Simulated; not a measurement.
The beryllium ion Be3+, configuration 1s1 (the NIST ground configuration).

Method: scalar-relativistic Kohn-Sham, PBEsol, spin-polarised, spherical densities, finite nucleus; open shells are filled with parallel spins first; Fermi nuclear charge, rms radius 2.519 fm; computed with a radial shooting solver on a logarithmic mesh with Libxc functionals.

Energy parts (eV):
total: -215.839
kinetic: 215.699
electron-nucleus: -433.417
Hartree: 33.758
exchange-correlation: -31.880

Orbitals (lengths in bohr, moments of r in powers of bohr; <r^-3> diverges for s and p1/2):
orbital	occ.	eigenvalue (eV)	<r^-3>	<1/r>
1s up	1	-191.3705	-	3.982

The highest occupied level is 1s up at -191.37 eV. For comparison, the ionisation energy in NIST's Atomic Spectra Database is 217.72 eV (theoretical). In exact Kohn-Sham theory the highest level is minus the ionisation energy, but local and semilocal functionals leave it too shallow, through self-interaction and a potential that decays too fast; potentials with the right tail come closer.

Time and hardware: the calculation behind this took 0.04 s on one thread (processor not recorded).
